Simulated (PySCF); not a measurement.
Bond stretch in SMILES [NH3+][B-](F)(F)F (H3BF3N). The B2–N5 bond (B2 also carries F, F, F; N5 carries H, H, H) is pulled apart rigidly from the PBE0/def2-TZVP optimised geometry.

Level of theory: unrestricted PBE0/cc-pVDZ run with PySCF.

Task: Relative to R = 1.67 Å, what are the energies at R = 1.42, 1.56, 2.26, 5.01 Å?

Result: 23.0 mEh at 1.42 Å, 3.4 mEh at 1.56 Å, 28.3 mEh at 2.26 Å, 78.9 mEh at 5.01 Å.
